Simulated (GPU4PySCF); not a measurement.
Al2(mu-Me)2(OMe)4 (C₆H₁₈Al₂O₄), SMILES C[O][Al]([CH3])[O]C.C[O][Al]([CH3])[O]C (of the two monomers; the molecule is their bridged dimer), neutral, multiplicity 1.

Coordinates come from a PBE-D3(BJ)/def2-TZVP optimisation. The isomer is the one that the SMILES or the coordinates give; other isomers of the formula were not compared. The values are those of a single conformer.

Calculation: PBE-D3(BJ)/def2-TZVP (GPU4PySCF).

Frequencies are harmonic and unscaled.

Computed vibrational spectrum:
```
mode  ν (cm⁻¹)  IR (km/mol)  moving atoms (share of kinetic energy)
----  --------  -----------  --------------------------------------
1           17          2.3          C 40 %, H 30 %, O 22 %, Al 8 %
2           25          0.1                   C 52 %, H 37 %, O 9 %
3           29          0.3                          H 81 %, C 16 %
4           35          0.2                          C 56 %, H 39 %
5           45          2.1                  H 46 %, C 39 %, O 13 %
6           57          0.1                                  H 94 %
7           59          0.5                          H 78 %, C 16 %
8           64          0.3                  C 42 %, H 33 %, O 20 %
9           66          0.0                                  H 94 %
10          77          2.5                  C 54 %, H 28 %, O 12 %
11          87          4.1                  C 43 %, H 26 %, O 25 %
12          95          0.0         C 41 %, H 23 %, O 20 %, Al 16 %
13         122          1.3                  C 41 %, H 32 %, O 24 %
14         129          1.4                  H 51 %, O 32 %, C 13 %
15         149          3.1                   H 58 %, O 30 %, C 9 %
16         161          1.4                          H 63 %, O 29 %
17         169          4.0                  H 40 %, O 33 %, C 24 %
18         174          4.4                  O 48 %, H 23 %, C 23 %
19         202          9.2                 Al 39 %, O 38 %, H 15 %
20         213          2.5         O 33 %, C 27 %, H 27 %, Al 13 %
21         224          1.9                 O 65 %, Al 19 %, H 10 %
22         240         45.1         O 44 %, C 27 %, Al 16 %, H 13 %
23         262         40.1         O 51 %, C 21 %, H 15 %, Al 13 %
24         327          5.4                 C 60 %, H 17 %, Al 16 %
25         352          2.5          O 37 %, Al 32 %, C 23 %, H 9 %
26         362         46.3         C 34 %, H 26 %, Al 22 %, O 18 %
27         464          0.7                          C 76 %, H 15 %
28         543        170.5                 C 45 %, Al 44 %, H 10 %
29         578          3.3                  H 79 %, C 11 %, Al 9 %
30         611        177.7                 O 39 %, Al 34 %, C 20 %
31         628        171.8                          H 74 %, C 23 %
32         644          6.9                          H 75 %, C 23 %
33         662         22.0         Al 36 %, O 22 %, H 22 %, C 20 %
34         676          7.3         H 36 %, Al 25 %, C 23 %, O 15 %
35         748          9.5                 Al 53 %, O 21 %, C 20 %
36         798        177.8         Al 45 %, H 24 %, C 21 %, O 10 %
37        1121        132.3                  O 38 %, C 34 %, H 27 %
38        1122        100.1                  O 36 %, C 32 %, H 29 %
39        1126        411.0                  H 35 %, O 32 %, C 30 %
40        1130         36.2                  H 38 %, O 31 %, C 30 %
41        1140          1.9                          H 77 %, C 19 %
42        1141          3.1                          H 76 %, C 19 %
43        1145          0.6                          H 77 %, C 19 %
44        1146          0.3                          H 78 %, C 18 %
45        1170         72.0                  H 52 %, O 24 %, C 24 %
46        1172         72.2                  H 49 %, O 26 %, C 24 %
47        1174        258.8                  H 42 %, O 31 %, C 25 %
48        1177        153.5                  H 41 %, O 32 %, C 26 %
49        1231         43.0                          H 85 %, C 15 %
50        1238         23.1                          H 86 %, C 14 %
51        1382          1.7                                  H 95 %
52        1389          3.0                                  H 95 %
53        1396          1.8                                  H 96 %
54        1402          4.1                                  H 96 %
55        1435          7.5                           H 90 %, C 8 %
56        1436          4.4                           H 89 %, C 9 %
57        1438          5.7                           H 90 %, C 9 %
58        1441          2.7                           H 89 %, C 9 %
59        1444          0.3                                  H 96 %
60        1444          9.9                                  H 95 %
61        1445          1.2                                  H 95 %
62        1447          0.9                                  H 96 %
63        1450          3.2                                  H 96 %
64        1452          5.2                                  H 96 %
65        1453          2.8                                  H 96 %
66        1454          6.5                                  H 96 %
67        2893         79.5                                  H 96 %
68        2902         85.7                                  H 97 %
69        2904         99.2                                  H 97 %
70        2914        115.2                                  H 98 %
71        2931          0.2                                  H 96 %
72        2934          0.6                                  H 96 %
73        2947         51.3                           H 91 %, C 9 %
74        2953         60.9                           H 92 %, C 8 %
75        2955         56.8                           H 91 %, C 9 %
76        2969         44.7                           H 91 %, C 9 %
77        2978          9.1                           H 91 %, C 8 %
78        2980         46.0                           H 91 %, C 9 %
79        2983          1.9                           H 92 %, C 8 %
80        2986         47.4                           H 91 %, C 9 %
81        2988         67.8                           H 91 %, C 9 %
82        2989         39.6                           H 91 %, C 9 %
83        3054          1.9                           H 91 %, C 9 %
84        3062          1.0                           H 91 %, C 9 %
```
